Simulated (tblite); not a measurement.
Compound: C₅H₈AlBr.
Numbering: `[CH2:1]=[CH:2][CH2:3][Al:4]([Br:5])[CH:6]=[CH2:7]` (hydrogens: H8, H9 on C1; H10 on C2; H11, H12 on C3; H13 on C6; H14, H15 on C7)

Computed with GFN2-xTB (tblite), gas phase: L-BFGS steps from a force-field or distance-geometry start until the largest atomic force falls under 0.01 eV/Å.

Step 49: E = -541.5461 eV
```
atom  x, y, z in Å  |  force x, y, z in eV/Å
C1      3.1651    0.1776    0.0707   -0.019  -0.002   0.029
C2      2.0936    0.0382   -0.6957    0.027  -0.043  -0.002
C3      0.8089   -0.5821   -0.2444    0.068   0.023  -0.055
Al4    -0.6553    0.7449    0.1065   -0.111   0.073   0.044
Br5    -0.2335    2.9068    0.6382    0.077   0.006   0.003
C6     -2.6011    0.3792    0.0950    0.018  -0.008   0.061
C7     -3.2006   -0.7447   -0.2947    0.003  -0.005   0.018
H8      4.0734    0.6397   -0.2779   -0.053  -0.015  -0.050
H9      3.1761   -0.1706    1.0913   -0.015   0.024   0.025
H10     2.1234    0.3853   -1.7240   -0.053   0.022   0.045
H11     0.9926   -1.2006    0.6444   -0.014  -0.001   0.012
H12     0.4108   -1.2520   -1.0179    0.054  -0.064  -0.058
H13    -3.2458    1.1640    0.5086   -0.023   0.000  -0.039
H14    -4.2686   -0.9069   -0.2254   -0.013   0.045  -0.009
H15    -2.6435   -1.5710   -0.7079    0.055  -0.057  -0.021
```

Step 50: E = -541.5477 eV
```
atom  x, y, z in Å  |  force x, y, z in eV/Å
C1      3.1628    0.1916    0.0737   -0.010  -0.036   0.006
C2      2.0955    0.0374   -0.6960    0.064  -0.047   0.005
C3      0.8136   -0.5925   -0.2527    0.010   0.030  -0.036
Al4    -0.6537    0.7350    0.1042   -0.115   0.046   0.057
Br5    -0.2290    2.8882    0.6682    0.083   0.009  -0.002
C6     -2.6045    0.3852    0.0885   -0.021  -0.026   0.044
C7     -3.2082   -0.7427   -0.2865    0.042  -0.067  -0.015
H8      4.0714    0.6486   -0.2803   -0.056   0.012  -0.043
H9      3.1770   -0.1503    1.0957   -0.029   0.018   0.047
H10     2.1313    0.3783   -1.7256   -0.065   0.027   0.019
H11     0.9943   -1.2151    0.6350   -0.011   0.018  -0.016
H12     0.4215   -1.2587   -1.0334    0.061  -0.050  -0.033
H13    -3.2471    1.1849    0.4824    0.015  -0.060  -0.061
H14    -4.2798   -0.8986   -0.2251    0.060   0.056  -0.011
H15    -2.6496   -1.5832   -0.6813   -0.029   0.069   0.040
```

Step 51: E = -541.5493 eV
```
atom  x, y, z in Å  |  force x, y, z in eV/Å
C1      3.1629    0.1896    0.0749    0.046  -0.053   0.018
C2      2.0945    0.0398   -0.6919    0.025  -0.051  -0.024
C3      0.8122   -0.5887   -0.2535   -0.063   0.037  -0.012
Al4    -0.6601    0.7411    0.1009   -0.072  -0.026   0.036
Br5    -0.2207    2.8906    0.6580    0.083   0.043   0.005
C6     -2.6093    0.3852    0.0957   -0.005  -0.073   0.005
C7     -3.2078   -0.7428   -0.2878    0.040  -0.034  -0.011
H8      4.0724    0.6354   -0.2889   -0.033   0.043  -0.021
H9      3.1815   -0.1534    1.0957   -0.029   0.015   0.067
H10     2.1321    0.3839   -1.7192   -0.070   0.030  -0.023
H11     0.9863   -1.2041    0.6411   -0.002   0.017  -0.024
H12     0.4304   -1.2632   -1.0327    0.051  -0.032  -0.018
H13    -3.2559    1.1757    0.4932   -0.023   0.006  -0.019
H14    -4.2776   -0.9074   -0.2263    0.047   0.065  -0.005
H15    -2.6453   -1.5737   -0.6924    0.004   0.013   0.024
```

Step 52: E = -541.5509 eV
```
atom  x, y, z in Å  |  force x, y, z in eV/Å
C1      3.1617    0.1907    0.0763    0.037  -0.058   0.001
C2      2.0944    0.0394   -0.6918    0.013  -0.040  -0.016
C3      0.8121   -0.5888   -0.2557   -0.099   0.015   0.004
Al4    -0.6620    0.7421    0.1030   -0.013  -0.045   0.023
Br5    -0.2156    2.8907    0.6599    0.077   0.033   0.004
C6     -2.6083    0.3830    0.0977   -0.010  -0.010   0.016
C7     -3.2061   -0.7438   -0.2872   -0.014  -0.071  -0.023
H8      4.0699    0.6352   -0.2915   -0.014   0.051  -0.005
H9      3.1800   -0.1514    1.0975   -0.023   0.016   0.058
H10     2.1305    0.3851   -1.7184   -0.056   0.027  -0.030
H11     0.9844   -1.2038    0.6404   -0.002   0.028  -0.037
H12     0.4340   -1.2664   -1.0353    0.049  -0.007   0.001
H13    -3.2567    1.1757    0.4899   -0.012  -0.010  -0.017
H14    -4.2776   -0.9031   -0.2275    0.068   0.050  -0.013
H15    -2.6452   -1.5766   -0.6905   -0.001   0.021   0.034
```

Problem. Estimate the geometry and energy of step 53. (The exact step hangs on the optimiser's Hessian estimate; all steps are aligned on step 52, rigid shifts and turns removed.)

Solution. E = -541.5537 eV, largest force 0.115 eV/Å
```
atom  x, y, z in Å  |  force x, y, z in eV/Å
C1      3.1582    0.1965    0.0792   -0.008  -0.057  -0.029
C2      2.0947    0.0375   -0.6932   -0.020  -0.017   0.006
C3      0.8114   -0.5935   -0.2636   -0.110  -0.024   0.021
Al4    -0.6619    0.7393    0.1109    0.082  -0.046  -0.004
Br5    -0.2026    2.8859    0.6768    0.063  -0.016  -0.006
C6     -2.6042    0.3809    0.0971   -0.047  -0.035   0.002
C7     -3.2056   -0.7462   -0.2831    0.009  -0.024  -0.011
H8      4.0622    0.6432   -0.2957    0.009   0.053   0.036
H9      3.1733   -0.1383    1.1041   -0.005   0.020   0.007
H10     2.1271    0.3858   -1.7194   -0.021   0.009  -0.020
H11     0.9810   -1.2121    0.6313    0.006   0.046  -0.031
H12     0.4438   -1.2758   -1.0452    0.028   0.043   0.017
H13    -3.2537    1.1816    0.4701   -0.018  -0.004  -0.010
H14    -4.2796   -0.8862   -0.2333    0.054   0.001  -0.022
H15    -2.6484   -1.5906   -0.6691   -0.022   0.050   0.044
```

The energy changes by -0.0028 eV. The first-order estimate −F·Δx gives -0.0045 eV and the mean of the old and new forces, exact on a quadratic surface, -0.0028 eV. The step makes an angle of 70° with the force vector and moves no atom by more than 0.026 Å.

The cost below is that of the whole relaxation. Hardware: one thread, Arm Neoverse V2 (aarch64), no GPU, shared host. Cost: 0.75 s wall.
